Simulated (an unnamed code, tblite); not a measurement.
Isomers of Li₆H₇ (doublet), found by a short tight-binding search and relaxed with PBE0-D4/def2-TZVP in the unnamed code.

The xTB rows come from tblite. HSE06 is defined as in plane-wave codes, on full-range PBE exchange. Correlated methods freeze no core orbitals; core or outer-core shells of Li are correlated, in sets that lack core-valence functions.

Other spin states were run for one of them alone.

A:

```xyz
13

Li   -0.421    1.621    0.811
Li    0.285   -1.198    1.764
Li    0.067    1.205   -1.581
Li    1.773    0.485    0.753
Li   -1.814   -0.311   -1.109
Li    0.564   -1.627   -0.917
H    -0.663   -0.607    0.299
H     1.563   -1.313    0.504
H    -1.057   -1.375    0.354
H     0.405    0.543    2.041
H    -1.540    1.365   -0.622
H    -0.275   -0.536   -2.020
H     1.114    1.748   -0.278
```

B:

```xyz
13

Li    1.081    0.013   -1.424
Li    1.033   -2.138    0.104
Li   -1.142   -0.376    2.376
Li   -1.058   -0.667   -0.171
Li    1.090    0.353    1.360
Li   -1.091    1.624    0.965
H     0.122   -1.500   -1.300
H     0.704    0.878   -3.237
H     0.101    0.936   -0.228
H     0.045   -1.316    1.366
H     1.456    0.878   -3.245
H    -2.185    0.180    1.004
H    -0.158    1.137    2.432
```

Task: Estimate their order by electronic energy at CCSD(T)/def2-TZVP, counted from the lowest.

Result: B (0.0) < A (15.8), in kcal/mol.

Task: Do the other levels pick the same lowest one?

Result: All that were run do. Energies above each level's lowest (kcal/mol):

| level | A | B |
| --- | --- | --- |
| GFN1-xTB | 36.4 | 0.0 |
| HF/def2-TZVP | 21.0 | 0.0 |
| PBE-D4/def2-TZVP | 8.1 | 0.0 |
| r2SCAN-D4/def2-TZVP | 9.7 | 0.0 |
| r2SCANh-D4/def2-TZVP | 10.1 | 0.0 |
| PBE0-D4/def2-TZVP | 10.2 | 0.0 |
| HSE06-D4/def2-TZVP | 10.1 | 0.0 |
| MP2/def2-TZVP | 16.4 | 0.0 |
| CCSD/def2-TZVP | 16.3 | 0.0 |
| CCSD(T)/def2-TZVP | 15.8 | 0.0 |
Point groups (tolerance 0.1 Å): A Cs, B not assigned. Lower isomers may exist.

Cost (inputs of 13 atoms): wall time on Arm Neoverse V2. For example: PBE0-D4/def2-TZVP single point in the unnamed code (2 runs), 3.5 to 4.6 s each on 2 threads; r2SCAN-D4/def2-TZVP single point in the unnamed code (2 runs), 6 s each on 2 threads; CCSD(T)/def2-TZVP single point in the unnamed code (2 runs), 51 to 56 s each on 2 threads. Each time covers all that its run computed. The hosts were shared with other jobs. The unnamed code was a development build.
